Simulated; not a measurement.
Results of a calculation; reference values are marked as such.
Species: V VI. Configuration: [Ar] (the NIST ground configuration). Level of theory: scalar-relativistic Kohn-Sham, PBE, spin-unpolarised, spherical densities, finite nucleus; Fermi nuclear charge, rms radius 3.6002 fm (a radial shooting solver on a logarithmic mesh with Libxc functionals).

Unscreened Slater integrals over Kohn-Sham orbitals (eV). Empty in this configuration: 3d.

integral    value
F0(3p,3p)  26.016
F2(3p,3p)  13.189
F0(3p,3s)  26.498
G1(3p,3s)  17.684
F0(3p,2p)  35.089
F2(3p,2p)  7.1757
G0(3p,2p)  2.8523
G2(3p,2p)  2.9757
F0(3p,2s)  34.414
G1(3p,2s)  2.1963
F0(3p,3d)  25.205
F2(3p,3d)  12.372
G1(3p,3d)  15.148
G3(3p,3d)  9.4069
F0(3s,3s)  27.026
F0(3s,2p)  35.771
G1(3s,2p)  3.0436
F0(3s,2s)  35.253
G0(3s,2s)  2.4344
F0(3s,3d)  25.685
G2(3s,3d)  11.744
F0(2p,2p)  90.792
F2(2p,2p)  42.630
F0(2p,2s)  84.225
G1(2p,2s)  48.985
F0(2p,3d)  33.009
F2(2p,3d)  6.7275
G1(2p,3d)  5.0342
G3(2p,3d)  2.8573
F0(2s,2s)  79.944
F0(2s,3d)  32.867
G2(2s,3d)  4.5251
F0(3d,3d)  24.623
F2(3d,3d)  12.031
F4(3d,3d)  7.6245

Timing: the run behind this took 1.4 s on one thread (processor not recorded).
